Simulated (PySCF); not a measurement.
**Dipole moment and polarisability of `Cl[Si@H]1SCC12CCC2`**

Compound: C5H9ClSSi.
Geometry (GFN2-xTB, Å), atoms numbered from 1 in this order:
```
atom  x, y, z in Å
Cl1   -1.2686    3.0681   -0.3985
Si2   -1.5228    1.2577    0.4329
S3    -2.8742   -0.0911   -0.5622
C4    -1.3257   -1.0853   -0.6134
C5    -0.2843   -0.1124   -0.0519
C6     0.7133   -0.6392    0.9959
C7     1.8444    0.0842    0.2552
C8     0.9124    0.2617   -0.9494
H9    -1.7944    1.3864    1.8563
H10   -1.1339   -1.3969   -1.6384
H11   -1.4610   -1.9663    0.0115
H12    0.5382   -0.3434    2.0290
H13    0.8130   -1.7233    0.9519
H14    2.7531   -0.4884    0.0833
H15    2.1040    1.0327    0.7207
H16    1.0867   -0.4822   -1.7265
H17    0.8927    1.2497   -1.4063
```

Level: CAM-B3LYP/def2-SVPD (PySCF), static field, nuclei fixed, core orbitals frozen in the response. The polarisability tensor in these axes (au):

```
x   117.39  -0.95   3.36
y    -0.95 115.94   1.16
z     3.36   1.16  96.30
```

Problem. Give the principal values, the mean and the anisotropy Δα = √{½[(α1 − α2)² + (α2 − α3)² + (α1 − α3)²]}.

Solution. Principal values 95.69, 115.75 and 118.18 au; mean 109.88 au = 16.28 Å³ = 18.12 × 10⁻⁴⁰ C²·m²/J; Δα = 21.38 au (19 % of the mean).

Problem. What is the dipole moment, and where does it point?

Solution. (2.15, -1.10, 0.75) D, 2.53 D in size, pointing from the negative to the positive side. Measured along this direction, the outermost atoms are S3 and Cl1 at the negative end and H14 at the positive end.

Problem. Rayleigh depolarisation ratio (linearly polarised light, static tensor)?

Solution. ρ = 3Δα²/(45ᾱ² + 4Δα²) = 1371.6/(543270 + 1828.8) = 0.00252.

Problem. Form Σ f/ω² (atomic units) for the 8 lowest TDDFT singlets, given as eV and f, and set it beside the mean polarisability, which is this sum over all singlets: 5.49, 0.0015; 5.67, 0.0115; 6.32, 0.0022; 6.56, 0.0254; 6.68, 0.0154; 6.86, 0.0072; 6.92, 0.0892; 7.25, 0.0515.

Solution. They add up to 3.25 au, 3.0 % of the 109.88 au; the largest single term is 1.38 au, from the state at 6.92 eV. Terms in order: 0.04, 0.26, 0.04, 0.44, 0.26, 0.11, 1.38, 0.73 au. Higher excitations give the rest. The strengths listed sum to 0.204.

Problem. Directions of the eigenvectors, and the extent of the frame along each?

Solution. Largest value along (0.93, -0.33, 0.13), where the nuclei span 5.47 Å; middle along (0.32, 0.94, 0.11), 4.75 Å; least along (-0.16, -0.06, 0.99), 3.86 Å. The response follows the extents in order.

Geometry: GFN2-xTB; no solvent, vibrations or thermal averaging.

These values come from a run that also computed excited states. On one thread, Arm Neoverse N1 (aarch64), shared host with 64 logical CPUs at a one-minute load of 60, this took 2.2 min wall and 1.2 GiB of memory at its peak.
